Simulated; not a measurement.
A set of 12 reactions (ligand exchange), with CCSD(T)/CBS values in kJ/mol:

```json
{"reaction": "`[SiH3][N]([SiH3])[InH2]` + `CCNC` → `CC[N](C)[InH2]` + `[SiH3]N[SiH3]`", "ΔE": "23.1"}
{"reaction": "`C=[C](F)[GaH2]` + `[OH][AlH2]` → `[AlH2][O][GaH2]` + `C=CF`", "ΔE": "-83.1"}
{"reaction": "`O/C([SiH3])=C\\Cl` + `[OH][Ga]([OH])[OH]` → `[OH][Ga]([OH])[O][SiH3]` + `O/C=C\\Cl`", "ΔE": "-98.9"}
{"reaction": "`CCO[SiH2]C` + H₂Te → `C[SiH2][TeH]` + `CCO`", "ΔE": "28.9"}
{"reaction": "`Cl[SiH2]S[Si](Cl)(Cl)Cl` + `CN[SiH2]Cl` → `CN([SiH2]Cl)[SiH2]Cl` + `S[Si](Cl)(Cl)Cl`", "ΔE": "-1.8"}
{"reaction": "`[Cl][SnH2][I]` + `FCS` → `FC[S][SnH2][Cl]` + HI", "ΔE": "50.4"}
{"reaction": "`C#C[Se]BF` + `OCF` → `FBOCF` + `C#C[SeH]`", "ΔE": "-66.4"}
{"reaction": "`SB[O][AlH][Cl]` + H–F → `FBS` + `[OH][AlH][Cl]`", "ΔE": "-2.0"}
{"reaction": "`CNBF` + HCl → `CNBCl` + H–F", "ΔE": "38.8"}
{"reaction": "`CB/C=C/Br` + `O[SiH2][SiH3]` → `CBO[SiH2][SiH3]` + `C=CBr`", "ΔE": "-109.8"}
{"reaction": "`B/C=C/C` + `NCCN` → `BNCCN` + `C=CC`", "ΔE": "-130.5"}
{"reaction": "`O/C([SiH3])=C\\Cl` + `[CH3][In]([OH])[F]` → `[CH3][In]([F])[O][SiH3]` + `O/C=C\\Cl`", "ΔE": "-107.1"}
```

Gas-phase electronic energies from the program, PBE0-D4/def2-TZVP geometries. CBS: MP2 limit from def2 TZ/QZ plus the TZ coupled-cluster correction, frozen cores. This one scheme is used for every species. Double bonds are as drawn, so ΔE can hold a change between cis and trans. DFT in def2-TZVPP. B3LYP here is the variant with VWN-RPA as its local correlation; programs differ in this. Elements past krypton have def2 core potentials. For Br, Ga, I, In, Se, Sn, Te outer-core shells are correlated without core-valence functions, which leaves a few kJ/mol of doubt a bond. Scalar relativity is left out up to krypton. One conformer a species, not always the lowest.

Problem. Give the mean, mean absolute and largest difference (level minus CCSD(T)/CBS, kJ/mol) for: PBE0-D4, B3LYP-D4, ωB97X-V, B2PLYP, r2SCAN, PBE0, SCS-MP2/def2-TZVPP, CCSD/def2-TZVPP, CCSD(T)/def2-TZVPP, HF/def2-QZVPP, MP2/def2-QZVPP, SCS-MP2/def2-QZVPP, HF/CBS(def2), MP2/CBS(def2). (An estimate is asked.)

Solution. Computed: 
| level | mean | mean absolute | largest |
| --- | --- | --- | --- |
| PBE0-D4 | 2.0 | 4.2 | 9.0 |
| B3LYP-D4 | 0.0 | 3.5 | 8.6 |
| ωB97X-V | -0.5 | 3.1 | -8.0 |
| B2PLYP | -1.2 | 3.8 | 8.7 |
| r2SCAN | 0.7 | 3.4 | -9.7 |
| PBE0 | 1.8 | 4.4 | -8.7 |
| SCS-MP2/def2-TZVPP | -2.1 | 4.2 | -9.8 |
| CCSD/def2-TZVPP | -2.1 | 5.2 | 9.3 |
| CCSD(T)/def2-TZVPP | -1.5 | 3.4 | -8.2 |
| HF/def2-QZVPP | -4.5 | 17.0 | -30.2 |
| MP2/def2-QZVPP | -0.3 | 1.9 | -4.6 |
| SCS-MP2/def2-QZVPP | -1.4 | 2.8 | -7.6 |
| HF/CBS(def2) | -4.6 | 17.2 | -30.4 |
| MP2/CBS(def2) | 0.4 | 2.8 | -6.7 |

The largest T1 diagnostic in the set is 0.016, for `CC[N](C)[InH2]` (customary mark 0.02).

CCSD(T)/CBS is a level of theory with its own doubt, and the functionals carry their triple-zeta basis error, so these figures describe this set and don't rank the functionals.

Wall-clock times of runs on species here (2 to 15 atoms): PBE0-D4/def2-TZVPP single point (45 runs), 0.15 to 9.5 s each on 2 to 8 threads, plus one NVIDIA H100 GPU for 3 of the runs; B3LYP-D4/def2-TZVPP single point (45 runs), 0.25 to 17 s each on 2 to 8 threads, plus one NVIDIA H100 GPU for 3 of the runs; CCSD(T)/def2-QZVPP single point (10 runs), 0.75 s to 3.2 min each on 2 threads, plus one NVIDIA H100 GPU for 3 of the runs; MP2/def2-QZVPP single point (35 runs), 4.3 to 51 s each on 2 to 8 threads, plus one NVIDIA H100 GPU for 5 of the runs; CCSD(T)/def2-TZVPP single point (45 runs), 0.25 s to 18 min each on 2 to 8 threads, plus one NVIDIA H100 GPU for 9 of the runs; PBE0-D4/def2-TZVP vibrational analysis (37 runs), 1.2 s to 4.1 min each on 2 to 8 threads, plus one NVIDIA H100 GPU for one of the runs. They ran on various AMD EPYC, Arm Neoverse and Intel Xeon processors (where recorded). Some hosts and some GPUs were shared with other jobs. The program was a development build.
